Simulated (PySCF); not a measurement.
molybdenum atom (Mo), septet (core potentials on Mo); BLYP/def2-SVP, TDA in PySCF.

Starting point, a job that works:

Here is a job for PySCF.
```python
from pyscf import gto, scf, dft, tdscf

mol = gto.Mole()
mol.atom = '''
    Mo    0.000000    0.000000    0.000000
'''
mol.basis = 'def2-svp'
mol.ecp = {'Mo': 'def2-svp'}
mol.charge = 0
mol.spin = 6
mol.verbose = 4
mol.build()

mf = dft.UKS(mol)
mf.xc = 'blyp'
mf.kernel()
td = mf.TDA()
td.nstates = 5
td.kernel()
td.analyze(verbose=3)
```

It converges to -68.04401 Eh.

Edit:
```diff
 td.nstates = 5
+td.max_cycle = 1
 td.kernel()
```

Q: Predict the outcome of the edited job.

A: td.max_cycle is too small. The run doesn't converge: `TD-SCF states [0, 1, 2, 3, 4] not converged.`.

Edit:
```diff
 td.nstates = 5
+td.analyze()
 td.kernel()
```

Q: Predict the outcome of the edited job.

A: td.analyze() was called ahead of td.kernel(). The run stops with an error: `TypeError: unsupported operand type(s) for *: 'NoneType' and 'float'`.

Edit:
```diff
 mf.xc = 'blyp'
+mf.max_cycle = 2
 mf.kernel()
```

Q: Predict the outcome of the edited job.

A: The response ran on an unconverged SCF. The run doesn't converge: `WARN: Ground state SCF is not converged`.
